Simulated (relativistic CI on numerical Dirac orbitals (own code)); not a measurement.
# What each ingredient does to the levels of Th²²⁺

Base calculation: Dirac-Coulomb-Breit CI, orbitals from a KLI potential per configuration, a model potential for QED, unscaled Slater integrals.

CI space (outside the closed core [Kr] 4d10 4f14): 5s2 5p6, 5s2 5p5 5d, 5s 5p6 5d, 5s2 5p5 5f, 5s 5p6 5f, 5s2 5p5 5g, 5s2 5p5 6s, 5s 5p6 5g, 5s2 5p5 6p, 5p6 5d2, 5p5 5d3, 5p5 5d2 5f, 5p5 5d2 5g, 5p5 5d2 6s. Double excitations out of closed p, d and f shells are left out; levels of such configurations are missing from the list, as are those of other unlisted configurations, and high levels can miss mixing partners. These lack a partner that the ground configuration has and come out too high: 5s2 5p5 6p.

The lowest level and the first level of each name with at least 55 % of one term (blank where a level has no safe partner in the second run):

```csv
Level,Base (cm⁻¹),Shift (cm⁻¹)
5s2 5p6 1S_0,0,0
5s2 5p5 5d 3P°_0,725172,+1615
5s2 5p5 5d 3P°_1,745781,+1615
5s2 5p5 5d 3F°_3,760852,+1619
5s2 5p5 5d 3F°_4,819456,+1621
5s2 5p5 5d 3D°_3,857480,+1615
5s2 5p5 5d 3F°_2,1196500,+1624
5s2 5p5 5d 1P°_1,1296578,+1616
5s2 5p5 6s 3P°_2,1755473,+9935
5s2 5p5 6s 1P°_1,1765372,+9934
5s2 5p5 5f 3G_4,1792036,+4197
5s2 5p5 5f 3G_5,1796605,+4199
5s2 5p5 5f 3F_4,1826406,+4191
5s2 5p5 6p 3D_3,2156206,+10828
5s2 5p5 6p 1P_1,2156592,+10830
5s2 5p5 6p 3P_2,2170269,+10822
5s2 5p5 6p 1S_0,2196657,+10830
5s2 5p5 6s 3P°_0,2205717,+9935
5s2 5p5 6s 3P°_1,2210175,+9935
5s2 5p5 5f 3G_3,2237425,+4202
5s2 5p5 6p 3D_1,2433098,+10830
5s2 5p5 6p 3P_0,2462560,+10830
```

At this charge energies of transitions that change n are usually good to better than 1 %, and those within a shell (Δn = 0) to a few per cent.

Problem. One thing was changed in a second run, which moved the levels as shown. Which?
A. configuration mixing switched off
B. QED terms removed
C. P86 correlation estimate
D. Breit term removed

Solution. C. P86 correlation estimate. A correlation estimate moves all levels of a configuration together before mixing; mixed levels move by a weighted share.

LS names give the leading component of a level, which can be under half, so a name can repeat, a term be missing and a line seem to break the LS rules.

Cost: two timed runs behind this took 1.6 s of wall time each, on one thread of Arm Neoverse V1. The hosts were shared with other jobs.
